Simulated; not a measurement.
Results of a calculation; reference values are marked as such.
Species: Fm64+. Configuration: [Kr] (the NIST ground configuration).

Code: a radial shooting solver on a logarithmic mesh with Libxc functionals. Model: scalar-relativistic Kohn-Sham, PBE, spin-polarised, spherical densities, finite nucleus; Fermi nuclear charge, rms radius 5.89 fm (estimated from 0.836 A^(1/3) + 0.57 fm).

Energy parts (eV):
| part | energy |
|---|---|
| total | -849008.53 |
| kinetic | 1057395.09 |
| electron-nucleus | -2035409.66 |
| Hartree | 139579.76 |
| exchange-correlation | -10573.72 |

Orbitals (lengths in bohr, moments of r in powers of bohr; <r^-3> diverges for s and p1/2; r(max) is where P^2 peaks; r(90%) holds 90 % of the orbital's charge):
orbital  occ.  eigenvalue (eV)  <r^-3>       <r^4>    r(max)  r(90%)
1s          2        -146507.0       -   1.239e-07  0.006920  0.0225
2s          2        -31479.67       -  0.00001614   0.04223  0.0789
2p          6        -26079.22   68480  0.00001610   0.03705  0.0788
3s          2        -10908.57       -   0.0005355    0.1195   0.189
3p          6        -9419.489   17840   0.0006664    0.1240   0.200
3d         10        -8334.180    1832   0.0005028    0.1015   0.187
4s          2        -5225.715       -    0.007574    0.2531   0.363
4p          6        -4675.940    6286    0.009715    0.2691   0.387

The highest occupied level is 4p at -4675.9 eV. For comparison, the ionisation energy in NIST's Atomic Spectra Database is 4586 eV (theoretical). In exact Kohn-Sham theory the highest level is minus the ionisation energy, but local and semilocal functionals leave it too shallow, through self-interaction and a potential that decays too fast; potentials with the right tail come closer. The density falls to 0.001 e/bohr^3 at r = 0.72 bohr.

Beside tabulated values, note that scalar-relativistic runs lack spin-orbit coupling.

The run behind this took 0.18 s on one thread (processor not recorded).
